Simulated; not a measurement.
Reactions of C2H10SiSn, SMILES `C[SiH](C)[SnH3]`.

Computed with an electronic-structure code on PBE0-D4/def2-TZVP structures; ΔE is electronic, products minus reactants. CBS: MP2 limit from def2 TZ/QZ plus the TZ coupled-cluster correction, frozen cores. This one scheme is used for every species. Double bonds are as drawn, so ΔE can hold a change between cis and trans. DFT in def2-TZVPP. Elements past krypton have def2 core potentials. For Ge, Mg, Sn outer-core shells are correlated without core-valence functions, which leaves a few kJ/mol of doubt a bond. Scalar relativity is left out up to krypton. Each species was taken in one conformer, which may not be the lowest.

| reaction | CCSD(T)/CBS(def2) (kcal/mol) |
| --- | --- |
| `C[SiH](C)[SnH3]` + `BN` → `BN[SiH](C)C` + `[SnH4]` | -4.7 |
| `C[SiH](C)[SnH3]` + `[SiH3]/N=[CH]\[GeH3]` → `[SiH3]/N=[CH]\[SnH3]` + `C[SiH](C)[GeH3]` | 2.7 |
| `C[SiH](C)[SnH3]` + `CS[SiH3]` → `C[SiH](C)C` + `[SiH3][S][SnH3]` | -23.7 |
| `C[SiH](C)[SnH3]` + `[SH][Mg][SH]` → `C[S][Mg][SH]` + `C[SiH2][SnH3]` | ? |
| `C[SiH](C)[SnH3]` + `S[SiH2]Cl` → `C[SiH](C)S[SiH2]Cl` + `[SnH4]` | ? |
| `C[SiH](C)[SnH3]` + `CC(C)(C)[N]([GeH3])[Si](C)(C)C` → `C[SiH](C)N(C(C)(C)C)[Si](C)(C)C` + `[GeH3][SnH3]` | -14.4 |
| `C[SiH](C)[SnH3]` + `C#CN` → `C#C[NH][SnH3]` + `C[SiH2]C` | 4.7 |
| `C[SiH](C)[SnH3]` + `CNBN` → `CN(C)BN` + `C[SiH2][SnH3]` | 15.7 |
| `C[SiH](C)[SnH3]` + H₂O → `[OH][SnH3]` + `C[SiH2]C` | ? |
| `C[SiH](C)[SnH3]` + H₂S → `[SH][SnH3]` + `C[SiH2]C` | -7.7 |

Problem. Fill in the missing values. (Best estimate.)

Solution. The calculation gave: `C[SiH](C)[SnH3]` + `[SH][Mg][SH]` → `C[S][Mg][SH]` + `C[SiH2][SnH3]`: +17.7 kcal/mol; `C[SiH](C)[SnH3]` + `S[SiH2]Cl` → `C[SiH](C)S[SiH2]Cl` + `[SnH4]`: -11.5 kcal/mol; `C[SiH](C)[SnH3]` + H₂O → `[OH][SnH3]` + `C[SiH2]C`: +3.7 kcal/mol.

Largest T1 diagnostic: 0.015, for `[SiH3]/N=[CH]\[SnH3]`.

Wall-clock times of runs on species here (3 to 37 atoms): PBE0-D4/def2-TZVPP single point (27 runs), 0.2 to 12 s each on 2 to 11 threads, plus one NVIDIA H100 GPU for 5 of the runs; PBE0-D4/def2-TZVP vibrational analysis (20 runs), 0.8 s to 4.1 min each on 2 to 4 threads. They ran on various AMD EPYC and Arm Neoverse processors (where recorded). Some hosts and some GPUs were shared with other jobs. The program was a development build.
